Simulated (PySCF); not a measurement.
Compound: Ga(NH2Me)Et3, C₇H₂₀GaN.
Structure used (PBE0-D3(BJ)/def2-SVP), in Å, numbered top down from 1:
```
atom  x, y, z in Å
Ga1   -0.0490   -0.0758   -0.3616
N2    -0.0795   -0.0194    1.8003
C3     0.5446   -1.1656    2.4555
H4    -1.0568    0.0733    2.0773
H5     0.3771    0.8518    2.0709
H6     0.5185   -1.1028    3.5556
H7     0.0311   -2.0840    2.1402
H8     1.5906   -1.2416    2.1294
C9     1.9313   -0.1002   -0.6728
C10    2.3054    0.1778   -2.1281
H11    2.3520   -1.0728   -0.3604
H12    2.4081    0.6567   -0.0218
H13    3.3956    0.1767   -2.3031
H14    1.8732   -0.5733   -2.8105
H15    1.9289    1.1588   -2.4639
C16   -0.9721    1.6712   -0.7055
C17   -0.2247    2.8985   -0.1903
H18   -1.9960    1.6434   -0.2894
H19   -1.1151    1.7588   -1.7976
H20   -0.7371    3.8502   -0.4174
H21   -0.0920    2.8790    0.9071
H22    0.7876    2.9682   -0.6219
C23   -1.1123   -1.7471   -0.6600
C24   -2.4589   -1.7844    0.0580
H25   -0.5095   -2.6330   -0.3911
H26   -1.2761   -1.8351   -1.7491
H27   -3.0513   -2.6878   -0.1712
H28   -2.3469   -1.7672    1.1579
H29   -3.0862   -0.9165   -0.2057
```

Method used: TDDFT PBE0/def2-SVPD, vertical, gas phase, core orbitals frozen in the response in PySCF. The PBE0/def2-SVPD calculation is non-relativistic and has no spin–orbit coupling, an omission that weighs most on gallium.

Transition dipole moments from the ground state, in atomic units and in the frame of the coordinates above (overall signs are arbitrary), for the states with f of 0.002 or more among the lowest 9:

```json
{"state": "S1", "E (eV)": "5.155", "μx": "-0.136", "μy": "0.104", "μz": "0.088"}
{"state": "S2", "E (eV)": "5.229", "μx": "0.190", "μy": "0.068", "μz": "-0.010"}
{"state": "S3", "E (eV)": "5.895", "μx": "0.238", "μy": "-0.075", "μz": "0.129"}
{"state": "S4", "E (eV)": "5.980", "μx": "-0.028", "μy": "-0.380", "μz": "-0.015"}
{"state": "S7", "E (eV)": "6.187", "μx": "0.091", "μy": "-0.143", "μz": "0.065"}
{"state": "S8", "E (eV)": "6.246", "μx": "0.143", "μy": "0.068", "μz": "0.131"}
{"state": "S9", "E (eV)": "6.774", "μx": "0.054", "μy": "-0.080", "μz": "-0.199"}
```

Problem. What oscillator strength does each state have?

Solution. f = (2/3) ΔE |μ|² with ΔE in hartree (27.2114 eV).

```
state  |μ|² (au)  |μ| (D)      f
   S1      0.037     0.49  0.005
   S2      0.041     0.51  0.005
   S3      0.079     0.71  0.011
   S4      0.146     0.97  0.021
   S7      0.033     0.46  0.005
   S8      0.042     0.52  0.006
   S9      0.049     0.56  0.008
```

Problem. What angle do the transition dipoles of S3 and S4 make?

Solution. |cos θ| = |μa·μb| / (|μa| |μb|) = 0.19, so θ ≈ 79° (taken between 0 and 90°, since the signs are arbitrary).

Problem. What peak molar absorption coefficient would the strongest computed level give as a lone Gaussian band 0.4 eV wide at half height?

Solution. ε(max) = 2.175×10⁸ f / FWHM, with the width in cm⁻¹. S4: 2.175×10⁸ × 0.0213 / 3226 ≈ 1400 L mol⁻¹ cm⁻¹.

One conformer stands for the species.

Run time: the TDDFT PBE0/def2-SVPD run behind this (29 atoms in its input) took 2.4 min of wall time on 2 threads of Intel Xeon Platinum 8259CL, with a peak memory of 2.5 GiB. The host was shared with other jobs, which can slow a run.
